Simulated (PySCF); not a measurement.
PySCF input file for C₂H₄N₂OSi, SMILES O[Si@H]1C=NC=N1, PBE/def2-TZVP. The structure is a stationary point at r2SCAN-D4/def2-SVP. The structure was generated by enumeration; whether it is a known compound was not checked. The values are those of a single conformer.

```python
import numpy as np
from pyscf import gto, scf, dft, lo
from pyscf.data import radii
from pyscf.prop.polarizability import rks as pol

mol = gto.M(
    atom='''
    O    -1.72327131    0.04805392    1.32926529
    Si   -0.64642588    0.53417528    0.17021088
    C     1.22843882    0.48955912    0.58071777
    N     1.82594588   -0.26778720   -0.27325060
    C     0.85186170   -0.84910178   -1.20131807
    N    -0.40062042   -0.61631067   -1.15696824
    H    -1.66378794   -0.86362623    1.63922132
    H    -1.11609909    1.85789528   -0.30340480
    H     1.84570737    1.00381014    1.33275865
    H     1.31123103   -1.51502336   -1.95051598
    ''',
    basis='def2-TZVP',
    charge=0,
    spin=0,
    max_memory=1600,
    verbose=4,
)
mf = dft.RKS(mol, xc='pbe').density_fit(auxbasis='def2-universal-jkfit')
mf.grids.level = 3
mf.conv_tol = 1e-10
mf.max_cycle = 100
mf.kernel()
mf.analyze()

# [left out here: the lines that compute and print the populations, bond orders, multipoles, ESP charges and polarizability]
```

It prints:

```
PySCF version 2.14.0

[INPUT] verbose = 4
[INPUT] num. atoms = 10
[INPUT] num. electrons = 52
[INPUT] charge = 0
[INPUT] spin (= nelec alpha-beta = 2S) = 0
[INPUT] symmetry False subgroup None
[INPUT] Mole.unit = angstrom
[INPUT] Symbol           X                Y                Z      unit          X                Y                Z       unit  Magmom
[INPUT]  1 O     -1.723271310000   0.048053920000   1.329265290000 AA   -3.256510814220   0.090808748012   2.511947344991 Bohr   0.0
[INPUT]  2 Si    -0.646425880000   0.534175280000   0.170210880000 AA   -1.221567873031   1.009444981713   0.321651946621 Bohr   0.0
[INPUT]  3 C      1.228438820000   0.489559120000   0.580717770000 AA    2.321412930584   0.925132658583   1.097397540968 Bohr   0.0
[INPUT]  4 N      1.825945880000  -0.267787200000  -0.273250600000 AA    3.450537631478  -0.506044467664  -0.516368797373 Bohr   0.0
[INPUT]  5 C      0.851861700000  -0.849101780000  -1.201318070000 AA    1.609785309006  -1.604569816081  -2.270162140791 Bohr   0.0
[INPUT]  6 N     -0.400620420000  -0.616310670000  -1.156968240000 AA   -0.757062873708  -1.164658373947  -2.186353108420 Bohr   0.0
[INPUT]  7 H     -1.663787940000  -0.863626230000   1.639221320000 AA   -3.144103535954  -1.632017048691   3.097679352348 Bohr   0.0
[INPUT]  8 H     -1.116099090000   1.857895280000  -0.303404800000 AA   -2.109121607976   3.510913247322  -0.573351976878 Bohr   0.0
[INPUT]  9 H      1.845707370000   1.003810140000   1.332758650000 AA    3.487881435391   1.896926245661   2.518548838645 Bohr   0.0
[INPUT] 10 H      1.311231030000  -1.515023360000  -1.950515980000 AA    2.477867532731  -2.862979222718  -3.685941003788 Bohr   0.0

nuclear repulsion = 280.573251625453
number of shells = 84
number of NR pGTOs = 325
number of NR cGTOs = 216
basis = def2-TZVP
ecp = {}


[settings echo left out]
init E= -553.151949192575
  HOMO = -0.284029073248079  LUMO = -0.164073957786826  gap/eV = 3.26414
[...]
MO #184 energy= 4.93098701568078   occ= 0
MO #185 energy= 4.98360948572053   occ= 0
MO #186 energy= 5.01545870200348   occ= 0
MO #187 energy= 5.02795322994461   occ= 0
MO #188 energy= 5.05862888876543   occ= 0
MO #189 energy= 5.06383249876013   occ= 0
MO #190 energy= 5.07707740749204   occ= 0
MO #191 energy= 5.09607605370131   occ= 0
MO #192 energy= 5.1514438202868    occ= 0
MO #193 energy= 5.16507712231587   occ= 0
MO #194 energy= 5.22524118678612   occ= 0
MO #195 energy= 5.27676740865825   occ= 0
MO #196 energy= 5.28228458647074   occ= 0
MO #197 energy= 5.3156151838839    occ= 0
MO #198 energy= 5.34786389713479   occ= 0
MO #199 energy= 5.41854673379314   occ= 0
MO #200 energy= 5.61013505479354   occ= 0
MO #201 energy= 5.72293012399978   occ= 0
MO #202 energy= 6.0239043897607    occ= 0
MO #203 energy= 6.1997137251786    occ= 0
MO #204 energy= 6.22944236945543   occ= 0
MO #205 energy= 6.30793311230491   occ= 0
MO #206 energy= 6.36764961211626   occ= 0
MO #207 energy= 6.46071958707858   occ= 0
MO #208 energy= 6.52930414833475   occ= 0
MO #209 energy= 6.86118570037001   occ= 0
MO #210 energy= 6.94031980982172   occ= 0
MO #211 energy= 11.5644213768841   occ= 0
MO #212 energy= 22.132747815922    occ= 0
MO #213 energy= 22.3087096774132   occ= 0
MO #214 energy= 31.7216328009509   occ= 0
MO #215 energy= 31.8339838564848   occ= 0
MO #216 energy= 43.068645574179    occ= 0
 ** Mulliken pop on meta-lowdin orthogonal AOs  **
 ** Mulliken pop  **
pop of  0 O 1s            1.99993
pop of  0 O 2s            1.63554
pop of  0 O 3s            0.00231
pop of  0 O 4s            0.00109
pop of  0 O 5s            0.00009
pop of  0 O 2px           1.78772
pop of  0 O 2py           1.51769
pop of  0 O 2pz           1.72998
pop of  0 O 3px           0.00474
pop of  0 O 3py           0.00397
pop of  0 O 3pz           0.00456
pop of  0 O 4px           0.00064
pop of  0 O 4py           0.00034
pop of  0 O 4pz           0.00062
pop of  0 O 3dxy          0.00192
pop of  0 O 3dyz          0.00134
pop of  0 O 3dz^2         0.00192
pop of  0 O 3dxz          0.00341
pop of  0 O 3dx2-y2       0.00331
pop of  0 O 4dxy          0.00023
pop of  0 O 4dyz          0.00013
pop of  0 O 4dz^2         0.00023
pop of  0 O 4dxz          0.00051
pop of  0 O 4dx2-y2       0.00021
pop of  0 O 4f-3          0.00022
pop of  0 O 4f-2          0.00016
pop of  0 O 4f-1          0.00016
pop of  0 O 4f+0          0.00014
pop of  0 O 4f+1          0.00014
pop of  0 O 4f+2          0.00035
pop of  0 O 4f+3          0.00003
pop of  1 Si 1s           1.99998
pop of  1 Si 2s           1.99957
pop of  1 Si 3s           0.97880
pop of  1 Si 4s           0.00682
pop of  1 Si 5s           0.00046
pop of  1 Si 2px          1.99979
pop of  1 Si 2py          1.99979
pop of  1 Si 2pz          1.99979
pop of  1 Si 3px          0.63923
pop of  1 Si 3py          0.73067
pop of  1 Si 3pz          0.55453
pop of  1 Si 4px          0.01034
pop of  1 Si 4py          0.01036
pop of  1 Si 4pz          0.01162
pop of  1 Si 5px          0.00170
pop of  1 Si 5py          0.00074
pop of  1 Si 5pz          0.00161
pop of  1 Si 6px          0.00017
pop of  1 Si 6py          0.00010
pop of  1 Si 6pz          0.00017
pop of  1 Si 3dxy         0.00816
pop of  1 Si 3dyz         0.00890
pop of  1 Si 3dz^2        0.01464
pop of  1 Si 3dxz         0.00813
pop of  1 Si 3dx2-y2      0.01065
pop of  1 Si 4dxy         0.00171
pop of  1 Si 4dyz         0.00244
pop of  1 Si 4dz^2        0.00222
pop of  1 Si 4dxz         0.00303
pop of  1 Si 4dx2-y2      0.00320
pop of  1 Si 4f-3         0.00031
pop of  1 Si 4f-2         0.00061
pop of  1 Si 4f-1         0.00058
pop of  1 Si 4f+0         0.00044
pop of  1 Si 4f+1         0.00099
pop of  1 Si 4f+2         0.00080
pop of  1 Si 4f+3         0.00065
pop of  2 C 1s            1.99986
pop of  2 C 2s            1.11133
pop of  2 C 3s            0.00584
pop of  2 C 4s            0.00164
pop of  2 C 5s            0.00023
pop of  2 C 2px           1.17552
pop of  2 C 2py           0.90864
pop of  2 C 2pz           0.96552
pop of  2 C 3px           0.00612
pop of  2 C 3py           0.00429
pop of  2 C 3pz           0.00430
pop of  2 C 4px           0.00186
pop of  2 C 4py           0.00084
pop of  2 C 4pz           0.00101
pop of  2 C 3dxy          0.00113
pop of  2 C 3dyz          0.00263
pop of  2 C 3dz^2         0.00246
pop of  2 C 3dxz          0.00206
pop of  2 C 3dx2-y2       0.00216
pop of  2 C 4dxy          0.00052
pop of  2 C 4dyz          0.00013
pop of  2 C 4dz^2         0.00018
pop of  2 C 4dxz          0.00060
pop of  2 C 4dx2-y2       0.00035
pop of  2 C 4f-3          0.00017
pop of  2 C 4f-2          0.00075
pop of  2 C 4f-1          0.00053
pop of  2 C 4f+0          0.00024
pop of  2 C 4f+1          0.00037
pop of  2 C 4f+2          0.00021
pop of  2 C 4f+3          0.00037
pop of  3 N 1s            1.99989
pop of  3 N 2s            1.46407
pop of  3 N 3s            0.01061
pop of  3 N 4s            0.00062
pop of  3 N 5s            0.00005
pop of  3 N 2px           1.53458
pop of  3 N 2py           1.10873
pop of  3 N 2pz           1.09637
pop of  3 N 3px           0.00793
pop of  3 N 3py           0.00279
pop of  3 N 3pz           0.00378
pop of  3 N 4px           0.00057
pop of  3 N 4py           0.00018
pop of  3 N 4pz           0.00020
pop of  3 N 3dxy          0.00298
pop of  3 N 3dyz          0.00215
pop of  3 N 3dz^2         0.00073
pop of  3 N 3dxz          0.00320
pop of  3 N 3dx2-y2       0.00261
pop of  3 N 4dxy          0.00011
pop of  3 N 4dyz          0.00025
pop of  3 N 4dz^2         0.00008
pop of  3 N 4dxz          0.00014
pop of  3 N 4dx2-y2       0.00021
pop of  3 N 4f-3          0.00001
pop of  3 N 4f-2          0.00058
pop of  3 N 4f-1          0.00022
pop of  3 N 4f+0          0.00006
pop of  3 N 4f+1          0.00015
pop of  3 N 4f+2          0.00016
pop of  3 N 4f+3          0.00005
pop of  4 C 1s            1.99986
pop of  4 C 2s            1.00288
pop of  4 C 3s            0.00574
pop of  4 C 4s            0.00133
pop of  4 C 5s            0.00019
pop of  4 C 2px           0.93376
pop of  4 C 2py           0.93505
pop of  4 C 2pz           0.96635
pop of  4 C 3px           0.01518
pop of  4 C 3py           0.00209
pop of  4 C 3pz           0.00403
pop of  4 C 4px           0.00160
pop of  4 C 4py           0.00046
pop of  4 C 4pz           0.00055
pop of  4 C 3dxy          0.00321
pop of  4 C 3dyz          0.00220
pop of  4 C 3dz^2         0.00214
pop of  4 C 3dxz          0.00335
pop of  4 C 3dx2-y2       0.00235
pop of  4 C 4dxy          0.00008
pop of  4 C 4dyz          0.00025
pop of  4 C 4dz^2         0.00022
pop of  4 C 4dxz          0.00023
pop of  4 C 4dx2-y2       0.00049
pop of  4 C 4f-3          0.00031
pop of  4 C 4f-2          0.00063
pop of  4 C 4f-1          0.00042
pop of  4 C 4f+0          0.00024
pop of  4 C 4f+1          0.00039
pop of  4 C 4f+2          0.00029
pop of  4 C 4f+3          0.00048
pop of  5 N 1s            1.99989
pop of  5 N 2s            1.47210
pop of  5 N 3s            0.00779
pop of  5 N 4s            0.00199
pop of  5 N 5s            0.00014
pop of  5 N 2px           1.35208
pop of  5 N 2py           1.24679
pop of  5 N 2pz           1.36784
pop of  5 N 3px           0.00522
pop of  5 N 3py           0.00457
pop of  5 N 3pz           0.00622
pop of  5 N 4px           0.00045
pop of  5 N 4py           0.00054
pop of  5 N 4pz           0.00084
pop of  5 N 3dxy          0.00202
pop of  5 N 3dyz          0.00368
pop of  5 N 3dz^2         0.00249
pop of  5 N 3dxz          0.00233
pop of  5 N 3dx2-y2       0.00362
pop of  5 N 4dxy          0.00009
pop of  5 N 4dyz          0.00068
pop of  5 N 4dz^2         0.00034
pop of  5 N 4dxz          0.00015
pop of  5 N 4dx2-y2       0.00026
pop of  5 N 4f-3          0.00020
pop of  5 N 4f-2          0.00012
pop of  5 N 4f-1          0.00021
pop of  5 N 4f+0          0.00006
pop of  5 N 4f+1          0.00026
pop of  5 N 4f+2          0.00015
pop of  5 N 4f+3          0.00032
pop of  6 H 1s            0.62808
pop of  6 H 2s            0.00689
pop of  6 H 3s            0.00624
pop of  6 H 2px           0.00149
pop of  6 H 2py           0.00083
pop of  6 H 2pz           0.00126
pop of  7 H 1s            1.07358
pop of  7 H 2s            0.00449
pop of  7 H 3s            0.00080
pop of  7 H 2px           0.00058
pop of  7 H 2py           0.00325
pop of  7 H 2pz           0.00060
pop of  8 H 1s            0.85553
pop of  8 H 2s            0.00537
pop of  8 H 3s            0.00304
pop of  8 H 2px           0.00049
pop of  8 H 2py           0.00025
pop of  8 H 2pz           0.00043
pop of  9 H 1s            0.86261
pop of  9 H 2s            0.00655
pop of  9 H 3s            0.00334
pop of  9 H 2px           0.00032
pop of  9 H 2py           0.00041
pop of  9 H 2pz           0.00058
 [note: PySCF takes these on meta-Lowdin orbitals]
 ** Mulliken atomic charges  **
charge of    0O =     -0.70362
charge of    1Si =      0.98633
charge of    2C =     -0.20186
charge of    3N =     -0.24407
charge of    4C =      0.11365
charge of    5N =     -0.48344
charge of    6H =      0.35522
charge of    7H =     -0.08331
charge of    8H =      0.13488
charge of    9H =      0.12621
Dipole moment(X, Y, Z, Debye):  0.19676, -0.15229,  1.43745
Mulliken charges [-0.4709  0.4609 -0.1785 -0.1329  0.012  -0.2433  0.3189 -0.0163  0.1319
  0.1181] spin [0. 0. 0. 0. 0. 0. 0. 0. 0. 0.]
lowdin charges [-0.0882  0.1393 -0.2846  0.0974 -0.2895  0.0048  0.1838 -0.0167  0.1254
  0.1284] spin [0. 0. 0. 0. 0. 0. 0. 0. 0. 0.]
meta_lowdin charges [-0.7036  0.9863 -0.2019 -0.2441  0.1137 -0.4834  0.3552 -0.0833  0.1349
  0.1262] spin [0. 0. 0. 0. 0. 0. 0. 0. 0. 0.]
IAO charges [-0.7491  1.1459 -0.2547 -0.2795  0.1165 -0.5589  0.373  -0.1138  0.1645
  0.1561] spin [0. 0. 0. 0. 0. 0. 0. 0. 0. 0.]
bond order O1-Si2: Mayer 1.266, Wiberg (Lowdin) 1.712
bond order Si2-C3: Mayer 0.879, Wiberg (Lowdin) 1.007
bond order Si2-N4: Mayer 0.065, Wiberg (Lowdin) 0.253
bond order C3-N4: Mayer 1.877, Wiberg (Lowdin) 2.252
bond order Si2-C5: Mayer 0.113, Wiberg (Lowdin) 0.385
bond order C3-C5: Mayer 0.031, Wiberg (Lowdin) 0.325
bond order N4-C5: Mayer 1.046, Wiberg (Lowdin) 1.345
bond order Si2-N6: Mayer 1.047, Wiberg (Lowdin) 1.211
bond order C3-N6: Mayer 0.087, Wiberg (Lowdin) 0.169
bond order N4-N6: Mayer -0.001, Wiberg (Lowdin) 0.153
bond order C5-N6: Mayer 1.930, Wiberg (Lowdin) 2.325
bond order O1-H7: Mayer 0.875, Wiberg (Lowdin) 1.013
bond order Si2-H7: Mayer 0.036, Wiberg (Lowdin) 0.109
bond order Si2-H8: Mayer 0.919, Wiberg (Lowdin) 0.891
bond order C3-H9: Mayer 0.923, Wiberg (Lowdin) 0.887
bond order C5-H10: Mayer 0.939, Wiberg (Lowdin) 0.870
dipole / D [ 0.1968 -0.1523  1.4374] traceless quadrupole (Buckingham) / D A [[-7.9666  2.9524 -1.4638]
 [ 2.9524  5.3935 -2.6939]
 [-1.4638 -2.6939  2.5731]]
ESP charges [-0.6733  0.7637 -0.0782 -0.4786  0.6021 -0.6718  0.455  -0.0678  0.1387
  0.0102]
Isotropic polarizability 60.725697922
Polarizability anisotropy 13.4680557966
 [note: both in bohr^3. PySCF forms this anisotropy from the diagonal elements alone, so it depends on the molecule's orientation; the rotationally invariant anisotropy also includes the off-diagonal elements (xy -5.82, xz -3.87, yz 10.47) and is much larger here]
```

Self-consistency was reached.

Cost: very roughly 70 core-seconds.
